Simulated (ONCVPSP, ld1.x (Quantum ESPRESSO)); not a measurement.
# Pseudopotentials across the periodic table

Generated with ld1.x 7.5 (TM, RRKJ, ultrasoft, PAW), atompaw 4.2 or ONCVPSP 4.0.1. The cutoff is in Ry: for ld1.x and atompaw files where the sum of valence levels is converged to 10 mRy in a Bessel basis, for ONCV files where the hardest occupied wave has 1 mHa per electron of residual kinetic energy. The error is the largest all-electron minus pseudo excitation energy over each file’s own four to seven test configurations (ionisations up to +4, promotions, holes and added fractions of an electron), all of which were solved. The labels leave out finer settings (local radius, basis sizes, second energies), which also bear on the numbers. Spin-polarised tests are not counted. The rows are a selection from randomly drawn settings: files with unsolved tests, undetermined cutoffs or missed reference levels are left out.

A true bound ghost makes a file unfit for plane-wave use even where its test errors are small: the radial tests pick states by their node count and pass the ghost by.

```tsv
element	potential	cutoff (Ry)	largest error (meV)	bound ghosts
Zn	ONCV, PBEsol, scalar-relativistic, rc 1.00/1.05/1.15 (spd), local smoothed, core correction no, reference 3s2 3p6 3d10 4s2, qcut 15.6/12.2/14.8, projectors 3/1/2	164	+31	none
As	ONCV, PBE, scalar-relativistic, rc 1.35/1.50/1.65 (spd), local smoothed, core correction yes, reference 4s2 4p1, qcut 5.5/6/5.4, projectors 2/2/3	129	-212	s, p, d
Nb	ultrasoft, PBEsol, scalar-relativistic, rc 1.80/2.05/1.50 (spd), local smoothed, core correction no, reference 4s2 4p6 4d4 5s0 5p0	40	+31	none
In	ONCV, LDA (Perdew-Wang 92), scalar-relativistic, rc 1.85/1.45/1.35 (spd), local smoothed, core correction no, reference 4p6 4d10 5s1.5 5p1.5, qcut 3.2/9.6/12.4, projectors 2/2/2	85	-45	none
Sn	TM semilocal, BLYP, scalar-relativistic, rc 1.90/1.95 (sp), local s, core correction yes, reference 5s1 5p0	18	-227	none
Pt	ONCV, PBE, scalar-relativistic, rc 1.65/1.70/1.30/1.80 (spdf), local smoothed, core correction no, reference 5s2 5p6 5d7, qcut 9.3/8.8/7.4/6, projectors 1/2/1/2	62	+865	none
```

(1) Fill in the row for At: RRKJ, PBE, scalar-relativistic, rc 1.75/1.70/1.40 (spd), local s, core correction yes, reference 5d10 6s2 6p5.

(2) Fill in the row for Tc: PAW, LDA (PZ), scalar-relativistic, rc 1.90/2.40/1.80 (spd), local smoothed, core correction yes, reference 4s2 4p6 4d5 5s1.5 5p0.5.

(3) Fill in the row for At: ONCV, PBEsol, scalar-relativistic, rc 1.45/1.70/1.45 (spd), local d, core correction no, reference 5s2 5p6 5d10 6s2 6p5, qcut 10.8/7.1/12.7, projectors 2/2/0.

## Answers

(1) cutoff 80 Ry, largest error -152 meV, bound ghosts: none.

(2) cutoff 35 Ry, largest error -36 meV, bound ghosts: none.

(3) cutoff 76 Ry, largest error -30 meV, bound ghosts: none.

Cost: 9 timed runs behind this took 2.2 to 9.3 s of wall time each (median 4.3 s), on one thread (processor not recorded).
